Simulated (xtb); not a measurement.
Species: C₄H₄, SMILES `C#C[C]C` (charge 0, multiplicity 3).

Problem. Give a relaxed geometry from GFN2-xTB (xtb 6.7.1).

Solution. One answer among several that fit: the end point of this relaxation (other conformers can exist; outside a Z-matrix the atoms follow the SMILES, hydrogens last).
Bonds (Å): C1–C2 1.260, C1–H5 1.047, C2–C3 1.265, C3–C4 1.433, C4–H6 1.094, C4–H7 1.095, C4–H8 1.095. Angles (°): C2–C1–H5 172.8, C1–C2–C3 176.6, C2–C3–C4 176.9, C3–C4–H6 110.7, C3–C4–H7 110.8, C3–C4–H8 110.8, H6–C4–H7 108.1, H6–C4–H8 108.2, H7–C4–H8 108.2.
